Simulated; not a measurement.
Consider the formal hydrolysis of a Mo–N bond: `[CH3][Mo]([NH2])(=[O])=[S]` + H₂O → `[CH3][Mo](=[O])([OH])=[S]` + NH₃.

Computed with an electronic-structure code on PBE0-D4/def2-TZVP structures; ΔE is electronic, products minus reactants. CCSD(T)/CBS adds triple-zeta CCSD(T) − MP2 to the extrapolated MP2 energy (def2 sets, frozen cores). This one scheme is used for every species. DFT in def2-TZVPP. B3LYP here is the variant with VWN-RPA as its local correlation; programs differ in this. Elements past krypton have def2 core potentials. For Mo outer-core shells are correlated without core-valence functions, which leaves a few kJ/mol of doubt a bond. One conformer a species, not always the lowest.

`[CH3][Mo]([NH2])(=[O])=[S]`:

Cartesian coordinates in Å:
```
C -0.027 1.322 -0.810
Mo -0.577 -0.271 0.447
N 0.948 -1.416 0.599
O -0.988 0.444 1.901
S -2.206 -1.216 -0.515
H 0.253 0.941 -1.795
H 0.821 1.844 -0.358
H -0.865 2.014 -0.914
H 1.086 -2.246 0.039
H 1.556 -1.416 1.406
```

H₂O:

Cartesian coordinates in Å:
```
O 0.258 0.225 0.185
H 0.441 -0.496 -0.420
H -0.699 0.271 0.236
```

`[CH3][Mo](=[O])([OH])=[S]`:

Z-matrix (Å, degrees):
```
C
Mo 1 2.094
H 1 1.092 2 109.7
H 1 1.095 2 107.2 3 -119.8
H 1 1.091 2 110.7 3 121.0
O 2 1.669 1 104.6 3 -177.2
O 2 1.860 1 108.6 3 62.0
S 2 2.108 1 105.0 3 -60.4
H 7 0.961 2 124.4 1 -105.5
```

NH₃:

Cartesian coordinates in Å:
```
N -0.156 0.099 0.213
H -0.686 0.046 -0.648
H 0.649 0.686 0.030
H 0.193 -0.831 0.405
```

```json
{"level": "B3LYP-D4", "ΔE (kJ/mol)": "-22.2", "difference from CCSD(T)/CBS": "-5.9"}
{"level": "ωB97M-V", "ΔE (kJ/mol)": "-22.8", "difference from CCSD(T)/CBS": "-6.5"}
{"level": "PBE", "ΔE (kJ/mol)": "-25.1", "difference from CCSD(T)/CBS": "-8.8"}
{"level": "revPBE", "ΔE (kJ/mol)": "-26.5", "difference from CCSD(T)/CBS": "-10.2"}
{"level": "BLYP", "ΔE (kJ/mol)": "-29.0", "difference from CCSD(T)/CBS": "-12.7"}
{"level": "BHLYP", "ΔE (kJ/mol)": "-24.6", "difference from CCSD(T)/CBS": "-8.3"}
{"level": "LC-ωPBE", "ΔE (kJ/mol)": "-26.3", "difference from CCSD(T)/CBS": "-10.0"}
{"level": "HF/def2-TZVPP", "ΔE (kJ/mol)": "-26.3", "difference from CCSD(T)/CBS": "-10.0"}
{"level": "SCS-MP2/def2-QZVPP", "ΔE (kJ/mol)": "-17.4", "difference from CCSD(T)/CBS": "-1.1"}
{"level": "HF/CBS(def2)", "ΔE (kJ/mol)": "-26.1", "difference from CCSD(T)/CBS": "-9.8"}
{"level": "CCSD(T)/CBS", "ΔE (kJ/mol)": "-16.3", "difference from CCSD(T)/CBS": "0"}
```

Q: What do rigid-rotor, harmonic-oscillator terms from PBE0-D4/def2-TZVP frequencies (298.15 K, 1 bar) make of the CCSD(T)/CBS value? (Best estimate.)

A: Computed: ΔZPE = +1.4 kJ/mol, ΔH = -15.3 kJ/mol, ΔS = 2 J/(mol·K), ΔG = -15.7 kJ/mol.

Largest T1 diagnostic among the species: 0.025, so the coupled-cluster value is less sure than usual.

From r2SCAN to r2SCAN0 (25 % exact exchange), in def2-TZVPP and without D4, ΔE moves by +3.7 kJ/mol. Leaving LDA and LC-ωPBE aside and taking each functional with its dispersion term where it has one, the values, not all of them listed here, spread over 10.5 kJ/mol, from B97M-V to PBE-QIDH. LDA lies +4.2 kJ/mol from PBE without D4.

CCSD(T)/CBS has its own doubt, a few kJ/mol and more with outer-core shells, so smaller differences from it don't rank the levels.

Wall times of runs on species here (3 to 10 atoms): LC-wPBE/def2-TZVPP single point (2 runs), 0.75 to 4.8 s each on 2 threads; B3LYP-D4/def2-TZVPP single point (4 runs), 0.25 to 8.5 s each on 2 to 4 threads; CCSD(T)/def2-TZVPP single point (4 runs), 0.3 s to 5 min each on 2 to 4 threads, plus one NVIDIA H100 GPU for one of the runs; B97M-V/def2-TZVPP single point (4 runs), 0.55 to 15 s each on 2 to 4 threads; PBE0-D4/def2-TZVP relaxation (4 runs), 0.8 to 51 s each on 2 to 4 threads, plus one NVIDIA H100 GPU for one of the runs; PBE0-D4/def2-TZVP vibrational analysis (4 runs), 0.8 s to 2.9 min each on 2 to 4 threads, plus one NVIDIA H100 GPU for one of the runs. The processor was AMD EPYC 7R13 (where recorded). Some hosts and some GPUs were shared, and the program was a development build.
